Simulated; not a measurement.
Cu(NH3)(vinyl) (C2H6CuN). Charge 0, multiplicity 1. Geometry PBE0-D4/def2-SVP; atoms count from 1.

```xyz
10

C    -0.984   -0.894    0.729
C    -2.172   -1.019    0.115
Cu    0.481    0.126    0.131
N     2.019    1.194   -0.493
H     2.799    1.161    0.164
H     1.776    2.178   -0.615
H     2.374    0.863   -1.392
H    -0.900   -1.461    1.673
H    -2.405   -0.515   -0.832
H    -2.990   -1.634    0.520
```

Another isomer (singlet) lies 0.09 eV lower at PBE0-D4/def2-TZVP; other spin states weren't run for this one.

(1) Estimate the Mulliken populations from the PBE0/def2-TZVP orbitals of the program.

(2) And the Mayer bond orders between heavy atoms (over 0.3)?

Answers

(1) 
| atom | charge (e) | d electrons |
| --- | --- | --- |
| C1 | -0.14 | – |
| C2 | -0.37 | – |
| Cu3 | -0.08 | 9.77 |
| N4 | -0.56 | – |
| H5 | 0.29 | – |
| H6 | 0.29 | – |
| H7 | 0.29 | – |
| H8 | 0.10 | – |
| H9 | 0.10 | – |
| H10 | 0.09 | – |
Mulliken values depend strongly on the basis.

(2) C1–Cu3 0.83 (1.88 Å); Cu3–N4 0.40 (1.97 Å); C1–C2 2.05 (1.34 Å).
